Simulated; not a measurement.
Values are calculated unless marked as measured or tabulated.
Problem. Code: a radial shooting solver on a logarithmic mesh with Libxc functionals. Model: Dirac Kohn-Sham, LDA (Slater exchange, Perdew-Wang correlation), spin-unpolarised, spherical densities, point nucleus; open shells fill j = l - 1/2 first. Each species is in its NIST ground configuration. Rank Rf3+, Sg3+, Hs3+, Bh3+, Db3+ by radius at which the density is 0.001 e/bohr^3 (bohr), largest first.

Solution. Rf3+ 3.79, Hs3+ 3.74, Bh3+ 3.60, Sg3+ 3.59, Db3+ 3.55.

Time and hardware: 10 timed runs behind this took 0.28 to 0.3 s of wall time each (median 0.3 s), on one thread (processor not recorded).
